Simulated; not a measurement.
Harmonic frequencies (cm⁻¹) at PBE0-D4/def2-TZVP from the program: 34, 62, 70, 79, 84, 122, 168, 179, 231, 271, 278, 379, 396, 414, 451, 469, 497, 544, 634, 654, 686, 706, 727, 747, 884, 887, 933, 1274, 1442, 1447, 1978, 1992, 2163, 2210, 2220, 2229, 3050, 3134, 3149.

Each molecule was computed in one conformer, which needn't be the lowest.

**Question.** Which molecule is it?
A. `C[SiH2][Se][SiH]([GaH2])[TeH]`
B. `[SiH3][GeH2][CH2]S`
C. `F[SiH2][S][AlH2]`
D. `BC(C)(F)[SiH3]`

**Answer.** A.

Wall-clock times of runs on species here: PBE0-D4/def2-TZVP vibrational analysis (4 runs), 74 s to 4.1 min each. They ran on 2 to 4 threads of various AMD EPYC and Arm Neoverse processors (where recorded), plus one NVIDIA H100 GPU for one of the runs. Some shared hosts and GPUs; development build.
